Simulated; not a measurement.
Fr3+, configuration [Hg] 6p4.

Method: Dirac Kohn-Sham, revPBE, spin-unpolarised, spherical densities, point nucleus; open shells fill j = l - 1/2 first; computed with a radial shooting solver on a logarithmic mesh with Libxc functionals.

Energy parts (eV):
part                       energy
total                  -661977.03
kinetic                 789949.29
electron-nucleus      -1688750.90
Hartree                 248597.25
exchange-correlation    -11772.67

Orbitals (lengths in bohr, moments of r in powers of bohr; r(90%) holds 90 % of the orbital's charge):
| orbital | occ. | eigenvalue (eV) | <r^4> | r(90%) | small-component weight |
|---|---|---|---|---|---|
| 1s1/2 | 2 | -101241.5 | 2.618e-07 | 0.0272 | 1.12e-01 |
| 2s1/2 | 2 | -18524.00 | 0.00003654 | 0.0968 | 2.61e-02 |
| 2p1/2 | 2 | -17824.78 | 0.00002126 | 0.0843 | 2.62e-02 |
| 2p3/2 | 4 | -14914.67 | 0.00003695 | 0.0970 | 2.26e-02 |
| 3s1/2 | 2 | -4589.012 | 0.001308 | 0.236 | 8.88e-03 |
| 3p1/2 | 2 | -4272.965 | 0.001122 | 0.227 | 8.83e-03 |
| 3p3/2 | 4 | -3612.580 | 0.001681 | 0.251 | 7.78e-03 |
| 3d3/2 | 4 | -3104.124 | 0.001082 | 0.226 | 7.67e-03 |
| 3d5/2 | 6 | -2966.583 | 0.001218 | 0.233 | 7.40e-03 |
| 4s1/2 | 2 | -1130.895 | 0.02751 | 0.501 | 3.14e-03 |
| 4p1/2 | 2 | -991.2552 | 0.02851 | 0.507 | 3.04e-03 |
| 4p3/2 | 4 | -824.2065 | 0.04154 | 0.557 | 2.64e-03 |
| 4d3/2 | 4 | -599.5181 | 0.04554 | 0.572 | 2.43e-03 |
| 4d5/2 | 6 | -568.4507 | 0.05072 | 0.587 | 2.33e-03 |
| 4f5/2 | 6 | -274.7598 | 0.06259 | 0.618 | 1.98e-03 |
| 4f7/2 | 8 | -267.1399 | 0.06612 | 0.626 | 1.94e-03 |
| 5s1/2 | 2 | -248.1100 | 0.5613 | 1.06 | 9.32e-04 |
| 5p1/2 | 2 | -196.9203 | 0.7079 | 1.13 | 8.42e-04 |
| 5p3/2 | 4 | -161.1347 | 1.054 | 1.25 | 7.11e-04 |
| 5d3/2 | 4 | -87.3990 | 2.128 | 1.49 | 5.26e-04 |
| 5d5/2 | 6 | -82.4072 | 2.414 | 1.54 | 4.97e-04 |
| 6s1/2 | 2 | -54.0052 | 15.30 | 2.43 | 2.06e-04 |
| 6p1/2 | 2 | -40.4333 | 25.39 | 2.77 | 1.61e-04 |
| 6p3/2 | 2 | -34.9637 | 38.21 | 3.06 | 1.32e-04 |

The highest occupied level is 6p3/2 at -34.964 eV. For comparison, the ionisation energy in NIST's Atomic Spectra Database is 39 eV (theoretical). In exact Kohn-Sham theory the highest level is minus the ionisation energy, but local and semilocal functionals leave it too shallow, through self-interaction and a potential that decays too fast; potentials with the right tail come closer. Summed over all electrons, <r^2> = 49.50 bohr^2, which gives a Langevin (diamagnetic) susceptibility term of -39.2 x 10^-6 cm^3/mol.

Beside tabulated values, note that spin-unpolarised runs miss the spin-polarisation part of the exchange energy of open shells.

Time and hardware: the run behind this took 0.21 s on one thread (processor not recorded).
